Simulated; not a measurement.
Results of a calculation; reference values are marked as such.
Problem. These are the eigenvalues of the occupied orbitals of an atom or ion with whole-number occupations (hartree). Code: a radial shooting solver on a logarithmic mesh with Libxc functionals. Model: Dirac Kohn-Sham, PBEsol, spin-unpolarised, spherical densities, point nucleus.

orbital  eigenvalue
1s1/2     -5511.057
2s1/2     -1072.307
2p1/2     -1036.533
2p3/2     -797.7962
3s1/2     -279.3778
3p1/2     -263.2790
3p3/2     -206.7894
3d3/2     -182.6919
3d5/2     -172.0396
4s1/2     -75.44267
4p1/2     -68.01093
4p3/2     -52.53390
4d3/2     -41.17022
4d5/2     -38.46319
4f5/2     -23.48530
4f7/2     -22.72421
5s1/2     -17.74693
5p1/2     -14.65468
5p3/2     -10.55957
5d3/2      -6.12328
5d5/2      -5.52060
6s1/2      -2.62644
6p1/2      -1.67758
6p3/2      -1.01143
5f5/2      -0.59585
5f7/2      -0.50196
7s1/2      -0.19949
6d3/2      -0.09320
6d5/2      -0.06411

Which element is it, and in what charge state? The configuration may be excited. Open shells, if any, are shared by 2j + 1.

Solution. Z = 102, nobelium, charge 0: No in [Rn] 5f12 6d3 7s1. The list shows which subshells hold electrons but not how many an open one holds; the 1s level, -5511.1 hartree, gives Z - s = 105.0 by -(Z - s)^2/2, which with screening and relativity narrows Z to a few neighbours, and the depths of the outer levels then fix element, charge and occupations together.

Cost: the calculation behind this took 0.24 s of wall time on one thread (processor not recorded).
